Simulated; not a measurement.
`CC[N](C)[Hf]([OH])([OH])[N](C)CC` at its PBE0-D4/def2-TZVP geometry, where that method's forces vanish. The species carries charge 0 and has multiplicity 1. Hf takes the def2 core potential.

```xyz
29

C     3.3452   -0.6751    2.2390
C     2.5355    0.3291    1.4297
N     1.5057   -0.2587    0.5988
C     2.0216   -1.0143   -0.5194
Hf   -0.5131   -0.1057    0.8982
O    -0.7320    1.3365    2.1865
O    -1.3549   -1.7660    1.4662
N    -1.3088    0.2989   -0.9436
C    -0.6956    1.2862   -1.8018
C    -2.4871   -0.3187   -1.5150
C    -3.6926    0.6045   -1.6303
H     4.0872   -0.1614    2.8561
H     2.6921   -1.2523    2.8989
H     3.8809   -1.3769    1.5960
H     2.0630    1.0392    2.1160
H     3.2236    0.9179    0.8005
H     1.2054   -1.3371   -1.1740
H     2.5683   -1.9176   -0.2167
H     2.7056   -0.4062   -1.1315
H    -1.1556    2.1240    2.5125
H    -1.3368   -2.6369    1.8497
H    -1.3240    2.1728   -1.9606
H     0.2492    1.6350   -1.3720
H    -0.4640    0.8661   -2.7929
H    -2.7589   -1.1818   -0.8986
H    -2.2452   -0.7164   -2.5147
H    -3.9775    0.9888   -0.6474
H    -4.5482    0.0680   -2.0490
H    -3.4892    1.4582   -2.2806
```

Problem. What forces (eV/Å) does B3LYP-D4/def2-TZVPP give on these atoms? (Estimate.)

Solution. The calculation gave: 
```
C1   0.134 -0.141  0.127
C2   0.079  0.297  0.079
N3  -0.076  0.013  0.008
C4   0.079 -0.175 -0.266
Hf5 -0.011 -0.002  0.019
O6  -0.011  0.141  0.133
O7  -0.094 -0.163  0.050
N8   0.034 -0.022  0.066
C9   0.169  0.226 -0.168
C10 -0.079 -0.297 -0.081
C11 -0.191  0.129 -0.027
H12 -0.029 -0.030 -0.022
H13  0.037  0.022 -0.027
H14 -0.024  0.032  0.046
H15  0.043 -0.040 -0.045
H16 -0.028 -0.020  0.035
H17  0.062  0.012  0.035
H18 -0.024  0.045 -0.031
H19 -0.023 -0.036  0.021
H20 -0.019  0.045  0.028
H21 -0.009 -0.051  0.022
H22  0.043 -0.041 -0.003
H23 -0.061 -0.012 -0.037
H24 -0.009  0.030  0.037
H25  0.012  0.051 -0.052
H26 -0.017  0.010  0.045
H27  0.006 -0.013 -0.049
H28  0.030  0.031  0.019
H29 -0.023 -0.042  0.038
```

B3LYP here is the variant with VWN-RPA as its local correlation; programs differ in this.

Wall-clock times of runs on this molecule (29 atoms): PBE0-D4/def2-TZVPP single point, 4.8 s; B3LYP-D4/def2-TZVPP single point, 5.5 s; PBE0-D4/def2-TZVP relaxation, 52 s. They ran on one NVIDIA H100 GPU, with 11 threads of AMD EPYC 7R13. The hosts were shared with other jobs. The program was a development build.
